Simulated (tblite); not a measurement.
Species: CH2F3GeS (doublet state).
Cartesian coordinates in Å at the GFN2-xTB level; atoms count from 1:
```xyz
8
CH2F3GeS angstrom
F     -2.123    0.527    0.170
C     -1.015   -0.226    0.200
F     -1.363   -1.475   -0.152
F     -0.606   -0.280    1.478
Ge     0.416    0.596   -1.094
S      2.341    0.026   -0.098
H      0.346    2.093   -0.608
H      2.014   -1.252    0.079
```

Level: GFN2-xTB in tblite, geometry and Hessian alike; calculated harmonic values, unscaled, isolated species. Errors from tens to a few hundred cm⁻¹ against measured bands are possible. Modes of hydrogen on germanium and sulfur can be 10 to 20 % off. One conformer, not necessarily the lowest. Open shells enter through the occupations alone, without spin polarisation, and single modes of such species can be off by tens of per cent. The optimisation stopped once no atom felt more than 0.01 eV/Å.

Lowest wavenumbers of the output (negative numbers stand for imaginary wavenumbers):
```
mode    cm-1
  1     -21.6
  2      88.9
  3     148.2
  4     172.0
  5     213.5
  6     247.3
  7     357.0
  8     444.0
  9     451.2
 10     471.5
 11     571.4
 12     617.5
 13     675.4
 14    1039.4
 15    1042.6
```

Task: Is this structure a minimum?

Result: Not by this Hessian. 1 mode is imaginary beyond 20i (22i cm⁻¹), so at this level the point lies at or near a first-order saddle. The curvature is small, so loose convergence or finite differences may be the whole cause.

Task: Which atoms move in the imaginary mode?

Result: 22i: S6 (sulfur bonded to Ge and H) 27 %, F3 (fluorine bonded to C) 20 %, F1 (fluorine bonded to C) 20 %, F4 (fluorine bonded to C) 16 %. These are shares of the mass-weighted motion.

Task: What is the remedy?

Result: Step along that mode in both directions, optimise again with tighter thresholds and repeat the frequencies. The zero-point energy of this point (16.5 kcal/mol) counts the 17 real modes alone, and thermal corrections from it aren't those of a minimum.

Time and hardware: the GFN2-xTB harmonic vibrations run behind this (8 atoms in its input) took 0.15 s of wall time on one thread of Arm Neoverse V2, with a peak memory of 0.18 GiB. The host was shared, so the time is rough.
